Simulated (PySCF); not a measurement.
# A survey of 29Si NMR shifts

Computed data (PySCF 2.14): shielding tensors at PBE0/pcSseg-1 (GIAO), geometry from GFN2-xTB. One conformer, one averaged value for each set of equivalent atoms, relativity neglected, no solvent.

Shieldings were converted by a linear fit to measured shifts: 29Si (scatter 8.9 ppm rms, 25.8 ppm with the 6 outliers that the fit left out vs TMS, solution or neat liquid). Occasional misses reach two or three times the rms, and more in compound classes unlike the fitted ones.

Task: Give the 29Si shifts of `O=C[SiH2]C([SiH3])([SiH3])C=O`, `O=[P@H]1C=C(C(F)(F)F)C([SiH3])=C1F`, `FC(F)(F)c1coc([SiH3])c1`.

Result: 
```tsv
compound	environment	δ (ppm)
[O:1]=[CH:2][SiH2:3][C:4]([SiH3:5])([SiH3:6])[CH:7]=[O:8]	Si3: silicon bonded to 2 C, 2 H	-54.5
[O:1]=[CH:2][SiH2:3][C:4]([SiH3:5])([SiH3:6])[CH:7]=[O:8]	Si5/6: silicon bonded to C, 3 H (×2)	-69.1
O=[P@H]1C=C(C(F)(F)F)C([SiH3])=C1F	silicon bonded to C, 3 H	-79.6
FC(F)(F)c1coc([SiH3])c1	silicon bonded to C, 3 H	-77.1
```

Task: Order these by 29Si shift, lowest first.
A. O=C1C=C(C/C=C\Cl)C[SiH2]1
B. C=C(SC)[C@H](C)[SiH2]N
C. FC(F)(F)c1ccoc1[SiH3]

Result: C (-76.8 ppm, silicon bonded to C, 3 H), A (-66.7 ppm, silicon bonded to 2 C, 2 H, in a 5-membered ring), B (-28.0 ppm, silicon bonded to C, N, 2 H).

Run times: 6 timed runs behind this (PBE0/pcSseg-1 NMR shielding; inputs of 15 to 21 atoms) took 62 s to 3.1 min of wall time each (median 73 s), on one thread of various Arm Neoverse and Intel Xeon processors (where recorded). Some hosts were shared with other jobs.
